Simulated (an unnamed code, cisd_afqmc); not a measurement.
System: CH3Te, charge 1, singlet. A triplet may lie lower; no result for it is given here. CH3Te+ (parent SMILES C[Te], singlet).
B3LYP-D3(BJ)/def2-TZVP minimum from the unnamed code:
```xyz
5

C     -1.7579    -0.1294     0.0545
Te     0.3240     0.0183    -0.0081
H     -2.1477    -0.8379    -0.6719
H     -2.1383    -0.2320     1.0677
H     -2.0146     0.8950    -0.3009
```
Charge +1, spin multiplicity 1.

Total energies in def2-SVP, 12 correlated electrons, 10 frozen orbitals. UHF or UKS for unpaired electrons; spin-orbit terms are left out. Cores are frozen in correlated methods (noble-gas shells, and filled d and f shells in the p block). Past Kr the def2 sets carry scalar-relativistic core potentials. The Monte Carlo rows (phaseless AFQMC, CISD trial, step 0.005/hartree) carry one-sigma bars that omit the constraint's bias. Outlying blocks are dropped, and bars are widened where a walk drifts. Over all cases where full CI ran beside it in this data, AFQMC minus full CI had a median of +0.1 mEh and passed +0.4 mEh in a tenth of the cases. Spin-orbit terms, left out, reach several kcal/mol for Br and I, and more for heavier atoms. The restricted determinant of CH3Te+ (parent SMILES C[Te], singlet) is unstable towards broken spin symmetry in at least one set run. The spin of CH3Te+ (parent SMILES C[Te], singlet) was assumed, and the determinant is the lowest restricted solution found for it. The singlet is strongly multireference: the largest double amplitude in CCSDTQ is 0.73. The coupled-cluster equations may have other roots here, so the CCSDT(Q) and CCSDTQ energies are less certain than their digits suggest.

| method | program | energy (Eh) | minus CCSDTQ (mEh) |
|---|---|---|---|
| HF | unnamed code | -306.23078 | 270.62 |
| MP2 | unnamed code | -306.45057 | 50.83 |
| CCSD | unnamed code | -306.48675 | 14.66 |
| CCSD(T) | unnamed code | -306.49622 | 5.18 |
| CCSDT(Q) | unnamed code | -306.50157 | -0.17 |
| CCSDTQ | unnamed code | -306.50140 | 0.00 |
| AFQMC/CISD | cisd_afqmc | -306.4991 ± 0.0004 | 2.3 ± 0.4 |

Rough core times of the unnamed code's runs on a shared machine: CCSD(T) under 20 s, CCSDT(Q) 50 s, CCSDTQ 40 min.
